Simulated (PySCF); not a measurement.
Pb(H)(NMe2) (C2H7NPb), SMILES C[N](C)[PbH] (connectivity only; charge and spin as stated), neutral, multiplicity 1.

Geometry: B3LYP-D3(BJ)/def2-SVP. The def2 effective core potentials stand for the cores of Pb; spin–orbit coupling is left out.

Two levels are set side by side: TDA-PBE/def2-SVPD (PySCF) and TDA-B3LYP/def2-SVPD (PySCF). Vertical, same geometry. The lowest singlet is HOMO−1→LUMO 99 % with PBE and HOMO−1→LUMO 99 % with the other functional; states are paired by order. Differences are taken from unrounded values.

```csv
quantity,TDA-B3LYP,TDA-PBE,TDA-PBE minus TDA-B3LYP
lowest singlet excitation (eV),3.34,3.24,-0.10
lowest triplet excitation (TDA) (eV),2.00,1.89,-0.10
first bright state (f over 0.05) (eV),3.68,3.64,-0.04
its oscillator strength,0.18,0.19,0.02
```

Rough cost on one machine, each run with all the roots and properties that it gave: TDA-B3LYP against TDA-PBE within a factor of 2.
